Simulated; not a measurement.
def2 core potentials replace the inner electrons of Bi.

Cartesian coordinates (Å):
SMILES: C[C](C)(C)[Bi]([OH])[OH]
```xyz
18

C     -1.0183     1.1962    -1.0560
C     -0.3889     0.0500    -0.2800
C     -0.9749    -1.2997    -0.6661
C     -0.4641     0.2774     1.2194
Bi     1.8433    -0.0406    -0.8485
O      2.0132    -1.6262     0.5298
O      2.4671     1.4911     0.4409
H     -0.5449     2.1615    -0.8122
H     -2.0925     1.2869    -0.8076
H     -0.9537     1.0492    -2.1474
H     -0.9132    -1.4855    -1.7523
H     -2.0461    -1.3464    -0.3936
H     -0.4562    -2.1195    -0.1453
H      0.0853    -0.5048     1.7662
H     -1.5169     0.2574     1.5581
H     -0.0544     1.2619     1.4981
H      2.9237    -1.9413     0.5791
H      2.0914     1.3326     1.3174
```
Charge 0, spin multiplicity 1.

Task: Give the HOMO, vertical ionisation energy (Delta-SCF) and HOMO–LUMO gap at the level PBE-D3(BJ)/def2-TZVP // PBE0-D3(BJ)/def2-SVP.

Result: 
```yaml
HOMO: -5.54 eV
vertical ionisation energy (Delta-SCF): 8.10 eV
HOMO–LUMO gap: 3.93 eV
```
